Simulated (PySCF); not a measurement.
## Shieldings and the share of exact exchange

Molecule: `C#[N+][BH2-]C#N`, C2H3BN2.

Bonds (- single, = double, # triple, : aromatic): C1#N2 1.145 Å, N2-B3 1.544 Å, B3-C4 1.573 Å, C4#N5 1.160 Å. C1 carries H6; B3 carries H7, H8. Formal charges: N2 +1, B3 -1.

GIAO shieldings (ppm, equivalent atoms averaged) in PySCF 2.14 on the PBE0-D3(BJ)/def2-SVP geometry, basis pcSseg-2, gas phase, non-relativistic:

```csv
functional,exact exchange (%),σ(N2),σ(B3)
BLYP,0,20.7,128.8
BP86,0,25.5,131.3
PBE,0,24.6,131.4
B3LYP,20,24.0,131.3
mPW1PW91,25,28.0,133.8
BHandHLYP,50,29.5,134.7
HF,100,41.3,140.7
```

(1) Fit each shielding as a line in the percentage of exact exchange.

(2) What does the line predict for PBE0 (25 %), and what does the run give?

Answers

(1) σ(N2) = 22.9 + 0.17 x (rms 1.9 ppm); σ(B3) = 130.3 + 0.10 x (rms 1.0 ppm). The functionals also differ in their semilocal parts, which the line can't hold; Hartree–Fock has no correlation at all.

(2) σ(N2): 27.1 predicted, 28.7 computed; σ(B3): 132.8 predicted, 134.2 computed ppm.

Time and hardware: 8 timed runs behind this (inputs of 8 atoms) took 8.4 to 23 s of wall time each (median 16 s), on one thread of Arm Neoverse V1. Of these: HF/pcSseg-2 NMR shielding, 8.4 s; PBE/pcSseg-2 NMR shielding, 23 s. This isn't a like-for-like benchmark. The hosts were shared, so the times are rough.
